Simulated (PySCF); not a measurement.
# Magnetisability and related constants of SMILES C#CCP(=C)(C)C, C6H11P

Method used: GIAO KT3/pcSseg-1 magnetisability, rotational g tensor and spin-rotation constants, non-relativistic, gas phase (PySCF). Geometry: GFN2-xTB.

Input:
```
{"job": {"kind": "mag", "xc": "KT3", "basis": "pcSseg-1", "isotopologues": 2}, "charge": 0, "multiplicity": 1}
C      2.884472     0.933763    -0.349166
C      2.011059     0.170717    -0.652088
C      0.932424    -0.717982    -0.980081
P     -0.686254    -0.348586    -0.026986
C     -2.200059    -1.120451    -0.083990
C     -0.901958     1.414857    -0.430064
C     -0.065744    -0.385597     1.685749
H      3.659876     1.592856    -0.095507
H      1.204464    -1.754082    -0.748759
H      0.691785    -0.654266    -2.047351
H     -2.138601    -2.155465     0.244066
H     -2.661803    -1.040640    -1.065356
H     -1.686712     1.810338     0.211779
H     -1.215919     1.507505    -1.468840
H      0.029499     1.958276    -0.281372
H      0.150625    -1.416095     1.964638
H      0.837715     0.214742     1.779592
H     -0.853629    -0.003573     2.332079
```
Coordinates are in Å.

Command: `OMP_NUM_THREADS=1 python excited_run.py task.json out`

(1) Show the output.

## Answers

(1) Atoms count from 0.
```
coarse grid: 14960 points
cycle   1  E = -582.7006620060  dE =  6.600e-01  |g| = 7.634e-01  |ddm| = 3.958e+00
cycle   2  E = -582.4078574964  dE =  2.928e-01  |g| = 1.194e+00  |ddm| = 3.115e+00
cycle   3  E = -582.8272607045  dE = -4.194e-01  |g| = 3.515e-01  |ddm| = 2.757e+00
cycle   4  E = -582.8649185542  dE = -3.766e-02  |g| = 8.031e-02  |ddm| = 5.972e-01
cycle   5  E = -582.8644617561  dE =  4.568e-04  |g| = 8.930e-02  |ddm| = 1.261e-01
cycle   6  E = -582.8665200111  dE = -2.058e-03  |g| = 1.413e-02  |ddm| = 7.543e-02
cycle   7  E = -582.8665718814  dE = -5.187e-05  |g| = 3.793e-03  |ddm| = 2.289e-02
cycle   8  E = -582.8665759019  dE = -4.020e-06  |g| = 8.003e-04  |ddm| = 5.504e-03
final grid: 138272 points
cycle   9  E = -582.8872945094  dE = -2.090e-04  |g| = 9.317e-03  |ddm| = 9.435e-02
cycle  10  E = -582.8872815861  dE =  1.292e-05  |g| = 9.713e-03  |ddm| = 1.517e-02
cycle  11  E = -582.8872969883  dE = -1.540e-05  |g| = 5.185e-03  |ddm| = 1.577e-02
cycle  12  E = -582.8873037072  dE = -6.719e-06  |g| = 1.684e-03  |ddm| = 6.141e-03
cycle  13  E = -582.8873044244  dE = -7.172e-07  |g| = 4.934e-04  |ddm| = 1.992e-03
cycle  14  E = -582.8873044962  dE = -7.184e-08  |g| = 8.882e-05  |ddm| = 8.720e-04
cycle  15  E = -582.8873044981  dE = -1.952e-09  |g| = 3.618e-05  |ddm| = 1.744e-04
cycle  16  E = -582.8873044985  dE = -3.690e-10  |g| = 5.935e-06  |ddm| = 5.411e-05
converged SCF energy = -582.8873044985

Magnetisability tensor (1e-30 J/T^2)
    -1478.49      -57.13        5.28
      -57.13    -1393.38      -20.54
        5.28      -20.54    -1362.70
isotropic -1411.52   principal values   -1507.32  -1384.37  -1342.89
isotropic susceptibility -85.004 1e-6 cm^3/mol

Inertial axes            a          b          c
rot. const./GHz      3.6534     1.4054     1.3747
chi total           -90.254    -80.871    -83.887
chi diamagnetic    -470.028   -973.691   -996.047
chi paramagnetic    379.774    892.821    912.160
quadrupole/D A      -10.522      5.557      4.965
g nuclear            0.6566     0.5789     0.5809
g electronic        -0.6518    -0.5895    -0.5891
g total              0.0047    -0.0106    -0.0082

Spin-rotation constants (kHz, H = +C I.J)
atom  isotope        aa         bb         cc
  3    31P        5.189      2.423      1.900
  7     1H       -0.069     -0.161     -0.098
  8     1H       -0.417     -0.020     -0.077
  9     1H       -0.417     -0.023     -0.074
 10     1H       -0.346     -0.041     -0.118
 11     1H       -0.345     -0.042     -0.117
 12     1H       -0.217     -0.150     -0.048
 13     1H       -0.442     -0.001     -0.105
 14     1H       -0.005     -0.143     -0.108
 15     1H       -0.442     -0.000     -0.105
 16     1H       -0.008     -0.143     -0.107
 17     1H       -0.212     -0.150     -0.049
  0    13C*       0.523      0.403      0.321
  1    13C*       0.424      0.497      0.322
  2    13C*       0.531      0.265      0.236
  4    13C*       0.531      0.174      0.160
  5    13C*       0.496      0.191      0.198
* in the singly substituted isotopologue

Isotopologues: g along a, b, c
2H    at 7,8,9,10,11,12     0.0036    -0.0092    -0.0070
13C   at 0                  0.0047    -0.0104    -0.0081
```

It took 73 s wall time on 1 thread of an Intel Xeon Platinum 8259CL, shared host, peak memory 0.63 GiB.
